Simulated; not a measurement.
A geometry optimisation was started from the structure below. [SnCl2]+, multiplicity 4.

```xyz
3

Sn     0.0304     0.0154     1.0224
Cl     1.1398     1.3593    -0.5029
Cl    -1.1702    -1.3746    -0.5196
```
Charge +1, spin multiplicity 4.

Task: Where does a relaxation with PBE0/def2-TZVP with def2 ECPs, unrestricted take it?

Result: After 7 energy evaluations the energy has fallen by 6.77 kcal/mol and the intended bonds are there, in a shape that is bent, 70°, with the ligands Cl···Cl only 2.77 Å apart. The end point (C2v): minimum.

Final distances Sn1–Cl2 2.407 Å, Sn1–Cl3 2.407 Å; angles at Sn1 70°.

At this level the state lies 91.4 kcal/mol above the end found at multiplicity 2. At the end point <S²> = 3.76. Spin–orbit coupling is left out, which matters for heavy atoms. Bonds are judged by distance (1.2 times the sum of covalent radii, 1.32 for bridging hydrogen, 1.5 where pieces are held stiffly; atoms across a flat four-ring of two O, N, S or halogen bridges, and doubly bridged s-block atoms, are not joined).
